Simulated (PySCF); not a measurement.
Ga(H)2(Me)(PH3) (CH₈GaP), SMILES P.[CH3][GaH2] (of its parts, which are bonded in the computed structure), neutral, multiplicity 1.

Geometry optimised at r2SCAN-D4/def2-SVP. The structure was generated by enumeration; whether it is a known compound was not checked.

Computed with IEF-PCM-B3LYP/def2-SVP in PySCF.

The values are the electrostatic part of the solvation free energy, E(continuum) − E(gas) at the gas-phase geometry, in a cavity of scaled van der Waals radii (PySCF's table); cavitation and dispersion terms are not included. A continuum can't describe solvent molecules that bind to the metal. In vacuum the orbital gap is 7.10 eV. The dipole moment in vacuum is 3.84 D.

```csv
solvent,ε,ΔG(elec) (kcal/mol),dipole (D),gap (eV)
water,78.36,-5.9,5.09,7.63
ethylethanoate,5.99,-4.6,4.80,7.55
methanol,32.61,-5.8,5.06,7.62
```
